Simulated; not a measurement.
Reaction: BH2I (iodoborane, SMILES IB) → BHI (SMILES [BH]I, doublet) + H (doublet) (the B-H bond breaks)
Each species at its own B3LYP-D3(BJ)/def2-TZVP minimum.

Wanted: bond dissociation energy (electronic), in kcal/mol. Open shells are spin-unrestricted; no spin-orbit coupling. Cores are frozen in correlated methods (noble-gas shells, and filled d and f shells in the p block). Past Kr the def2 sets carry scalar-relativistic core potentials. CBS(X,Y): correlation extrapolated as X^-3, Hartree-Fock from the larger set. A bracket is a step between two methods taken in the basis named. Where a partner has so few electrons that a lower coupled-cluster level is exact, that level stands in. Spin-orbit terms, left out, reach several kcal/mol for Br and I, and more for heavier atoms.

CCSD(T)/CBS(def2-TZVPP,def2-QZVPP) + [CCSDT(Q) - CCSD(T)]/def2-TZVPP + [CCSDTQ - CCSDT(Q)]/def2-SVP gives 108.6 kcal/mol.

**Question.** How far off this value is PBE/def2-TZVPD, in which direction, and how far these levels: B3LYP/def2-TZVPD, PBE0/def2-TZVPD, wB97M-V/def2-TZVPD, B2PLYP/def2-TZVPD, CCSD(T)/CBS(def2-TZVPP,def2-QZVPP)?

**Answer.** PBE gives 103.7 kcal/mol, 4.9 kcal/mol below it. Differences of the others: B3LYP/def2-TZVPD -1.1; PBE0/def2-TZVPD -4.1; wB97M-V/def2-TZVPD 1.5; B2PLYP/def2-TZVPD -1.6; CCSD(T)/CBS(def2-TZVPP,def2-QZVPP) 0.1 kcal/mol.
